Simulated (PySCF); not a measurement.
Isomers of C3H10BN and their computed core-level spectra.

Theory: delta-SCF UKS SCAN, pcX-2 on the ionised atom, pcseg-1 elsewhere, spin-free X2C in PySCF 2.14.0. Geometries: PBE0-D3(BJ)/def2-SVP; isolated species, one conformer each.

Line lists (1s up to Mg, 2p3/2 beyond; areas count atoms within a level, one atom standing for each set equivalent by bonding):
1. B 1s: 194.89 eV; C 1s: 289.68 (area 2), 291.60 (area 1) eV; N 1s: 404.69 eV
2. B 1s: 195.15 eV; C 1s: 290.73 (area 1), 290.79 (area 1), 291.59 (area 1) eV; N 1s: 405.14 eV
3. B 1s: 193.86 eV; C 1s: 289.19 (area 1), 289.38 (area 1), 292.68 (area 1) eV; N 1s: 407.60 eV
4. B 1s: 195.11 eV; C 1s: 290.70 (area 2), 291.67 (area 1) eV; N 1s: 405.01 eV
5. B 1s: 193.57 eV; C 1s: 291.40 (area 2), 292.33 (area 1) eV; N 1s: 407.47 eV

Structures:
A. `CB(C)NC`
B. `BNCCC`
C. `[BH3-][NH2+]C1CC1`
D. `BNC(C)C`
E. `C=C[BH2-][NH2+]C`

Task: Match each list to its structure.

Result: 
- 1 = A: another candidate has the same counts of sites, so positions decide. B 1s: 194.89 three-coordinate boron; C 1s: 289.68 sp3 carbon bound to boron (×2), 291.60 N-methyl carbon; N 1s: 404.69 boron-bound nitrogen.
- 2 = B: another candidate has the same counts of sites, so positions decide. B 1s: 195.15 three-coordinate boron; C 1s: 290.73 chain CH2 carbon, 290.79 methyl carbon, 291.59 sp3 carbon bound to nitrogen; N 1s: 405.14 boron-bound nitrogen.
- 3 = E: another candidate has the same counts of sites, so positions decide. B 1s: 193.86 four-coordinate boron; C 1s: 289.19 alkene CH carbon, 289.38 terminal =CH2 carbon, 292.68 N-methyl carbon; N 1s: 407.60 nitrogen bonded to B, C and 2 H.
- 4 = D: another candidate has the same counts of sites, so positions decide. B 1s: 195.11 three-coordinate boron; C 1s: 290.70 methyl carbon (×2), 291.67 sp3 carbon bound to nitrogen; N 1s: 405.01 boron-bound nitrogen.
- 5 = C: another candidate has the same counts of sites, so positions decide. B 1s: 193.57 four-coordinate boron; C 1s: 291.40 three-membered-ring carbon (×2), 292.33 sp3 carbon bound to nitrogen; N 1s: 407.47 nitrogen bonded to B, C and 2 H.

3 of these hole states are spin-contaminated (⟨S²⟩ up to 0.92, against 0.75; counted from 0.85) and less certain.

Run times: 5 timed runs behind this (inputs of 15 atoms) took 26 to 54 s of wall time each (median 34 s), on one thread of Arm Neoverse N1 or Arm Neoverse V2. The hosts were shared, so the times are rough.
